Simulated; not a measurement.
Program: an electronic-structure code. Geometries: PBE0-D4/def2-TZVP. ΔE: electronic, gas phase. CBS: MP2 limit from def2 TZ/QZ plus the TZ coupled-cluster correction, frozen cores. DFT in def2-TZVPP. B3LYP here is the variant with VWN-RPA as its local correlation; programs differ in this. HSE06 is defined as in plane-wave codes. Each species was taken in one conformer, which may not be the lowest.

Reaction (formal exchange of groups at the Si–C bond): `C=COC[SiH3]` + `BC(C)F` → `BC(F)C[SiH3]` + `C=COC`

```csv
level,ΔE (kcal/mol),difference from CCSD(T)/CBS
LDA (SPW92),-4.4,-1.8
PBE-D4,-3.1,-0.5
revPBE-D4,-3.0,-0.4
BLYP-D4,-2.0,0.6
B97M-V,-2.9,-0.3
PBE0-D4,-2.9,-0.3
B3LYP-D4,-1.9,0.7
r2SCAN0-D4,-3.1,-0.5
HSE06-D4,-2.9,-0.3
BHLYP-D4,-1.7,0.9
ωB97X-V,-2.1,0.5
ωB97M-V,-2.6,0.0
B2PLYP,-2.0,0.6
PBE-QIDH,-3.0,-0.4
PBE,-2.7,-0.1
revPBE,-1.8,0.8
r2SCAN,-3.2,-0.6
B3LYP,-1.2,1.4
r2SCANh,-3.1,-0.5
r2SCAN0,-3.0,-0.4
HSE06,-2.6,0.0
BHLYP,-1.1,1.5
CAM-B3LYP,-1.3,1.3
LC-ωPBE,-2.1,0.5
RPA@PBE/def2-TZVPP,-2.5,0.1
HF/def2-SVP,-0.5,2.1
MP2/def2-SVP,-3.8,-1.2
CCSD/def2-SVP,-2.8,-0.2
CCSD(T)/def2-SVP,-3.2,-0.6
HF/def2-TZVPP,0.2,2.8
MP2/def2-TZVPP,-3.5,-0.9
SCS-MP2/def2-TZVPP,-2.6,0.0
CCSD/def2-TZVPP,-2.3,0.3
CCSD(T)/def2-TZVPP,-2.8,-0.2
HF/def2-QZVPP,0.3,2.9
MP2/def2-QZVPP,-3.3,-0.7
SCS-MP2/def2-QZVPP,-2.4,0.2
HF/CBS(def2),0.3,2.9
MP2/CBS(def2),-3.2,-0.6
CCSD/CBS(def2),-2.0,0.6
CCSD(T)/CBS,-2.6,0
```

Largest T1 diagnostic among the species: 0.013.

Leaving LDA and LC-ωPBE aside and taking each functional with its dispersion term where it has one, the values, not all of them listed here, spread over 1.6 kcal/mol, from r2SCAN-D4 to CAM-B3LYP-D4. LDA lies −1.7 kcal/mol from PBE without D4. In def2-TZVPP, CCSD(T) changes the Hartree–Fock value by −3.1 kcal/mol (the triples alone add −0.5 kcal/mol) and MP2 changes it by −3.7 kcal/mol.

CCSD(T)/CBS has its own doubt, a few kJ/mol and more with outer-core shells, so smaller differences from it don't rank the levels.

Wall-clock times of runs on species here (10 to 13 atoms): LC-wPBE/def2-TZVPP single point (3 runs), 2.2 to 5 s each; BHLYP-D4/def2-TZVPP single point (4 runs), 2 to 6 s each; CAM-B3LYP-D4/def2-TZVPP single point (4 runs), 2.4 to 6.5 s each; B3LYP-D4/def2-TZVPP single point (4 runs), 3.5 to 10 s each; wB97M-V/def2-TZVPP single point (4 runs), 9 to 21 s each; CCSD(T)/def2-TZVPP single point (4 runs), 63 s to 6.1 min each. They ran on 2 to 4 threads of Arm Neoverse V2 (where recorded). Some hosts were shared, so the times are rough. The program was a development build.
